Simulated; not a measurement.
Two isomers of CH3BFNO: A = `FC1NBO1`, B = `O/C=N/BF`.

Gas-phase electronic energies from the program, PBE0-D4/def2-TZVP geometries. CCSD(T)/CBS is the MP2 limit (def2-TZVPP, def2-QZVPP) plus CCSD(T) − MP2 in def2-TZVPP, frozen cores. DFT in def2-TZVPP. B3LYP here is the variant with VWN-RPA as its local correlation; programs differ in this. One conformer a species, not always the lowest.

Problem. Which is lower in electronic energy at CCSD(T)/CBS, and by how much? (Estimate.)

Solution. The program gave: B, by 74.9 kJ/mol.

Problem. Give E(B) − E(A) in kJ/mol with LDA (SPW92), r2SCAN-D4, B3LYP, CCSD(T)/def2-SVP, CCSD/def2-TZVPP, BLYP-D4, PBE0-D4. (An estimate is asked.)

Solution. The program gave: LDA (SPW92) -61.6, r2SCAN-D4 -81.8, B3LYP -97.1, CCSD(T)/def2-SVP -78.3, CCSD/def2-TZVPP -75.2, BLYP-D4 -106.2, PBE0-D4 -70.7. None reverses the order clearly.

Problem. Does the order hold for the free energy at 298.15 K (harmonic terms from PBE0-D4)? (Estimate.)

Solution. Computed: Yes: G(B) − G(A) = -83.8 kJ/mol, for one conformer each.

Largest T1 diagnostic: 0.015.

Leaving LDA and LC-ωPBE aside and taking each functional with its dispersion term where it has one, the values, not all of them listed here, spread over 40.3 kJ/mol, from BLYP-D4 to PBE-QIDH. LDA lies +21.1 kJ/mol from PBE without D4. In def2-TZVPP, CCSD(T) changes the Hartree–Fock value by +12.2 kJ/mol (the triples alone add −1.0 kJ/mol) and MP2 changes it by +11.1 kJ/mol.

Wall-clock times of runs on species here (8 atoms): BLYP-D4/def2-TZVPP single point (2 runs), 1.6 to 3.8 s each; CCSD(T)/def2-SVP single point (2 runs), 3.3 to 4.9 s each; MP2/def2-QZVPP single point (2 runs), 14 to 24 s each; PBE0-D4/def2-TZVP vibrational analysis (2 runs), 85 s to 2.2 min each. They ran on 2 threads of Arm Neoverse V2 or Intel Xeon Platinum 8259CL. The hosts were shared, and the program was a development build.
